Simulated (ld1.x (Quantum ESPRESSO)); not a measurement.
## Pseudopotential generation for cobalt: ultrasoft, PBE, fully relativistic.

```json
{
  "Element": "Co",
  "Generator": "ld1.x (Quantum ESPRESSO) 7.5",
  "Type": "ultrasoft",
  "Functional": "PBE",
  "Relativity": "fully relativistic",
  "Frozen core": "[Ne]",
  "Valence charge": "17",
  "Reference configuration": "3s2 3p6 3d7 4s0 4p0 (charge +2)",
  "Partial waves": "3s (bound): rcut 1.00, rcutus 1.35 bohr; 4s (bound, empty): rcut 1.00, rcutus 1.35 bohr; 3p (bound): rcut 1.10, rcutus 1.45 bohr; 4p (bound, empty): rcut 1.10, rcutus 1.45 bohr; 3d (bound): rcut 1.40, rcutus 1.60 bohr; 3d channel at -1.1 Ry: rcut 1.40, rcutus 1.60 bohr",
  "Local potential": "all-electron potential smoothed inside 1.25 bohr (lloc = -1)",
  "Core correction": "a·sin(br)/r model core inside 0.75 bohr",
  "Augmentation charge": "built from norm-conserving waves at rcut, not smoothed further"
}
```

Open shells are filled in proportion to 2j + 1 (rel_dist='average').

All-electron outer shells of the reference configuration (PBE, scalar-relativistic, ld1.x):

```tsv
shell	level (eV)	outermost node (bohr)	outermost maximum (bohr)
2p	-788.77	–	0.17
3s	-121.48	0.31	0.67
3p	-84.73	0.28	0.68
3d	-27.06	–	0.66
4s	-20.94	0.95	2.10
4p	-14.67	1.03	2.50
```

(1) Is the overlap operator S = 1 + Σ q|β⟩⟨β| positive definite (Bessel basis up to 400 Ry)?

A Bessel basis up to 400 Ry misses an occupied level by 1.83 Ry, so cutoffs and ghosts were not judged.

Answers

(1) Yes: its lowest eigenvalue is 0.05 (p3/2 channel).

Test run stopped at test 4 of 7 (negative rho), 3 before it not solved. Not counted: 3s2 3p6 3d7 4s2 4p0 (pseudo-atom not self-consistent, printed error -26.4 eV); 3s2 3p6 3d7 4s1 4p0 (pseudo-atom not self-consistent, printed error +10.9 eV); 3s2 3p6 3d6 4s0 4p0 (pseudo-atom not self-consistent, printed error +13 meV).

Timing: the run behind this took 8.9 s (wall time) on one thread (processor not recorded).
